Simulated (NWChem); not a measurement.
```csv
,SMILES,formula,geometry optimised at
A,O1C(=C)O[SiH]1F,C2H3FO2Si,PBE0/def2-SVP
B,F[SiH](O)C,CH5FOSi,PBE0/def2-SVP
C,F[Si@H]1C(=O)OC1,C2H3FO2Si,PBE0/def2-SVP
D,O=C1O[SiH2][C@H]1F,C2H3FO2Si,PBE0/def2-SVP
```

**Question.** Rank by dipole moment, lowest first, as NWChem gives it at BLYP/def2-TZVP. Flexible species stand in one conformer each, which need not be the lowest.

**Answer.** A (1.57 D), B (2.13 D), C (3.63 D), D (4.03 D)
